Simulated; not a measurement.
Consider the substitution at a C–C bond: `C=CSCC` + `[SH][Al]([Cl])[Cl]` → `C[S][Al]([Cl])[Cl]` + `C=CSC`.

Gas-phase electronic energies from the program, PBE0-D4/def2-TZVP geometries. CCSD(T)/CBS adds triple-zeta CCSD(T) − MP2 to the extrapolated MP2 energy (def2 sets, frozen cores). Functionals use def2-TZVPP. B3LYP here is the variant with VWN-RPA as its local correlation; programs differ in this. Each species was taken in one conformer, which may not be the lowest.

```json
{"level": "PBE-D4", "ΔE (kcal/mol)": "5.4", "difference from CCSD(T)/CBS": "-1.0"}
{"level": "PBE0-D4", "ΔE (kcal/mol)": "5.9", "difference from CCSD(T)/CBS": "-0.5"}
{"level": "B3LYP-D4", "ΔE (kcal/mol)": "5.5", "difference from CCSD(T)/CBS": "-0.9"}
{"level": "ωB97X-V", "ΔE (kcal/mol)": "6.0", "difference from CCSD(T)/CBS": "-0.4"}
{"level": "ωB97M-V", "ΔE (kcal/mol)": "6.1", "difference from CCSD(T)/CBS": "-0.3"}
{"level": "r2SCAN", "ΔE (kcal/mol)": "5.9", "difference from CCSD(T)/CBS": "-0.5"}
{"level": "PBE0", "ΔE (kcal/mol)": "5.5", "difference from CCSD(T)/CBS": "-0.9"}
{"level": "B3LYP", "ΔE (kcal/mol)": "4.8", "difference from CCSD(T)/CBS": "-1.6"}
{"level": "MP2/def2-TZVPP", "ΔE (kcal/mol)": "7.2", "difference from CCSD(T)/CBS": "0.8"}
{"level": "SCS-MP2/def2-TZVPP", "ΔE (kcal/mol)": "6.5", "difference from CCSD(T)/CBS": "0.1"}
{"level": "CCSD/def2-TZVPP", "ΔE (kcal/mol)": "6.9", "difference from CCSD(T)/CBS": "0.5"}
{"level": "CCSD(T)/def2-TZVPP", "ΔE (kcal/mol)": "7.0", "difference from CCSD(T)/CBS": "0.6"}
{"level": "MP2/def2-QZVPP", "ΔE (kcal/mol)": "6.8", "difference from CCSD(T)/CBS": "0.4"}
{"level": "SCS-MP2/def2-QZVPP", "ΔE (kcal/mol)": "6.1", "difference from CCSD(T)/CBS": "-0.3"}
{"level": "MP2/CBS(def2)", "ΔE (kcal/mol)": "6.6", "difference from CCSD(T)/CBS": "0.2"}
{"level": "CCSD/CBS(def2)", "ΔE (kcal/mol)": "6.3", "difference from CCSD(T)/CBS": "-0.1"}
{"level": "CCSD(T)/CBS", "ΔE (kcal/mol)": "6.4", "difference from CCSD(T)/CBS": "0"}
```

Largest T1 diagnostic among the species: 0.011.

In def2-TZVPP, CCSD(T) changes the Hartree–Fock value by +1.9 kcal/mol (the triples alone add +0.0 kcal/mol) and MP2 changes it by +2.1 kcal/mol.

CCSD(T)/CBS has its own doubt, a few kJ/mol and more with outer-core shells, so smaller differences from it don't rank the levels.

Wall times of runs on species here (5 to 13 atoms): PBE0-D4/def2-TZVPP single point (4 runs), 1.6 to 17 s each on 2 to 4 threads, plus one NVIDIA H100 GPU for one of the runs; B97M-V/def2-TZVPP single point (3 runs), 4.1 to 26 s each on 2 to 4 threads; MP2/def2-QZVPP single point (4 runs), 4.8 to 41 s each on 2 to 4 threads, plus one NVIDIA H100 GPU for one of the runs; PBE0-D4/def2-TZVP vibrational analysis (3 runs), 32 s to 4.3 min each on 2 to 4 threads. They ran on various AMD EPYC and Arm Neoverse processors (where recorded). Some hosts and some GPUs were shared with other jobs. The program was a development build.
